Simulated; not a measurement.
The numbers below are computed, except where a source is named.
All-electron atom: Db I in [Rn] 5f14 6d1 7s2 6f2 (not the ground configuration). Code: a radial shooting solver on a logarithmic mesh with Libxc functionals. Model: non-relativistic Kohn-Sham, r2SCAN, spin-polarised, spherical densities, point nucleus; open shells are filled with parallel spins first (spin-orbit coupling, left out, can overturn this in heavy ions); meta-GGA in the generalised Kohn-Sham scheme; relativity is left out, which matters for an element this heavy.

Local quantities along the radius. ELF = 1/(1 + alpha^2) is the electron localisation function; alpha = (tau - tau_W)/tau_unif compares the Pauli kinetic energy density with that of the uniform gas (summed over spins).

```
   r/bohr * ELF (the largest magnitude, 0.999, reaches the edge; | marks zero)
 0.001159 |                                                      *
 0.001382 |                                                      *
 0.001648 |                                                      *
 0.001965 |                                                      *
 0.002343 |                                                      *
 0.002817 |                                                      *
 0.003359 |                                                      *
 0.004005 |                                                      *
 0.004776 |                                                      *
 0.005695 |                                                     *
 0.006791 |                                                     *
 0.008162 |                                                    *
 0.009733 |                                                 *
  0.01161 |                                            *
  0.01384 |                                  *
   0.0165 |                        *
  0.01968 |                  *
  0.02347 |                   *
  0.02821 |                          *
  0.03363 |                                  *
  0.04011 |                                      *
  0.04782 |                                    *
  0.05703 |                            *
    0.068 |                     *
  0.08174 |                       *
  0.09747 |                               *
   0.1162 |                                   *
   0.1386 |                               *
   0.1653 |                    *
   0.1971 |                     *
   0.2369 |                                 *
   0.2825 |                                      *
   0.3368 |                               *
   0.4016 |              *
   0.4789 |                 *
   0.5711 |                                   *
   0.6865 |                                     *
   0.8186 |                             *
   0.9761 |                     *
    1.164 |                      *
    1.388 |                            *
    1.655 |                             *
    1.973 |                  *
    2.372 |       *
    2.829 |         *
    3.373 |                    *
    4.022 |              *
    4.796 |  *
    5.719 |*
    6.874 |*
    8.197 | *
    9.775 | *
    11.66 | *
     13.9 |*
    16.57 |*
    19.92 *
    23.75 *
    28.33 *
```

On this mesh the ELF has minima near r = 0.020, 0.068, 0.17, 0.40, 0.98, 2.4 bohr, which separate the shells, and maxima near 0.040 (0.70), 0.12 (0.66), 0.28 (0.72), 0.69 (0.69), 1.7 (0.55), 3.4 (0.38).

Timing: the run behind this took 0.27 s (wall time) on one thread of Intel Xeon Platinum 8559C. The host was shared with other jobs.
